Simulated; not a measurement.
`C[CH](C)[AlH][SH]` + `[OH][Ga]([OH])[OH]` → `[OH][AlH][SH]` + `C[CH](C)[Ga]([OH])[OH]`  (redistribution)

Calculated with an electronic-structure code (gas phase, PBE0-D4/def2-TZVP geometries, no zero-point term in ΔE). CCSD(T)/CBS adds triple-zeta CCSD(T) − MP2 to the extrapolated MP2 energy (def2 sets, frozen cores). DFT in def2-TZVPP. B3LYP here is the variant with VWN-RPA as its local correlation; programs differ in this. For Ga outer-core shells are correlated without core-valence functions, which leaves a few kJ/mol of doubt a bond. Scalar relativity is left out up to krypton. Each species was taken in one conformer, which may not be the lowest.

Task: Is it downhill or uphill in electronic energy at CCSD(T)/CBS, and by how much? (An estimate is asked.)

Result: Computed: Downhill: ΔE = -90.3 kJ/mol.

Task: What do these levels give: PBE-D4, PBE0-D4, B3LYP-D4, ωB97X-V, ωB97M-V, B2PLYP, PBE, SCS-MP2/def2-TZVPP, CCSD(T)/def2-TZVPP, HF/def2-QZVPP, HF/CBS(def2), MP2/CBS(def2)? (Estimate.)

Result: Computed: PBE-D4 -82.4, PBE0-D4 -81.6, B3LYP-D4 -88.2, ωB97X-V -82.4, ωB97M-V -84.8, B2PLYP -85.9, PBE -82.2, SCS-MP2/def2-TZVPP -83.1, CCSD(T)/def2-TZVPP -82.8, HF/def2-QZVPP -80.4, HF/CBS(def2) -80.3, MP2/CBS(def2) -91.8 kJ/mol.

Largest T1 diagnostic among the species: 0.014.

Wall times of runs on species here (6 to 15 atoms): PBE0-D4/def2-TZVPP single point (4 runs), 1.9 to 4.7 s each on 2 to 4 threads, plus one NVIDIA H100 GPU for one of the runs; PBE0-D4/def2-TZVP vibrational analysis (3 runs), 43 s to 4.6 min each on 2 to 4 threads. They ran on AMD EPYC 7R13 or Arm Neoverse V1 (where recorded). Some hosts and some GPUs were shared, and the program was a development build.
